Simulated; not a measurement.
Input file:

```yaml
crystal:
  periodic: [false, false, false]
  atoms:
    - { symbol: In, position_ang: [0.0, 0.0, 0.0] }
    - { symbol: Cl, position_ang: [0.0, 0.0, 2.79] }
    - { symbol: O, position_ang: [1.7233, 0.0, -0.995] }
    - { symbol: H, position_ang: [2.0232, -0.9519, -1.1499] }
    - { symbol: O, position_ang: [-1.7233, 0.0, -0.995] }
    - { symbol: H, position_ang: [-2.233, -0.8467, -0.7865] }
    - { symbol: Si, position_ang: [0.1268, 2.6826, 0.8924] }
    - { symbol: H, position_ang: [0.7031, 2.7235, 2.2332] }
    - { symbol: H, position_ang: [0.9611, 3.4605, -0.019] }
    - { symbol: H, position_ang: [-1.2181, 3.2499, 0.9239] }
    - { symbol: H, position_ang: [0.0735, 1.5551, 2.2409] }
basis:
  gaussian: { orbitals: def2-SVP }
hamiltonian:
  xc: r2scan
  dispersion: d4
relax:
  f_tol: 0.15
  max_steps: 25
  restrain:
    - { distance: [0, 6], at: 3.73, k: 30.0 }
    - { distance: [10, 1], at: 2.57, k: 30.0 }
    - { distance: [0, 1], at: 2.44, k: 30.0 }
    - { distance: [10, 6], at: 1.46, k: 30.0 }
```

Launched with:

```bash
$ dft run input.yaml --threads 4 --pin off --max-ram 5120MiB --backend cpu --events-out ev --progress --plain --runs-dir out
```

Hardware: 4 threads of Arm Neoverse V2, on a shared host.

Problem. Roughly how long does this run take, and how much memory?

Solution. 43 s, with a peak of 0.21 GiB, for 14 ionic steps.
